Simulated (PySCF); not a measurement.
Positional isomers: azulene fluoro+boryl. Isolated molecules, 0 K electronic values unless said otherwise. One relaxed conformer stands for each flexible species; it need not be the lowest. Strings in code marks are SMILES.

Computed with PBE-D3(BJ)/def2-TZVP // B3LYP-D3(BJ)/def2-SVP run with PySCF. Excitations are Tamm–Dancoff values on a coarser integration grid. The basis has no diffuse functions, so Rydberg states are missing or too high.

```tsv
species	HOMO–LUMO gap (eV)	S1 oscillator strength	S1 excitation (TDA) (eV)	LUMO (eV)
`Bc1c(F)cc2cccccc1-2`	2.47	0.001	2.71	-3.19
`c12cccc-2ccc(cc1B)F`	1.53	0.009	?	?
`Bc1cc2ccc(F)ccc-2c1`	1.75	0.009	2.03	?
`c12cc(c(c-2ccccc1)F)B`	1.37	?	1.70	-3.72
```

Task: Some entries are withheld; supply them.

Result: 
- `c12cccc-2ccc(cc1B)F`, S1 excitation (TDA) (eV): 1.81
- `c12cccc-2ccc(cc1B)F`, LUMO (eV): -3.73
- `Bc1cc2ccc(F)ccc-2c1`, LUMO (eV): -3.58
- `c12cc(c(c-2ccccc1)F)B`, S1 oscillator strength: 0.013
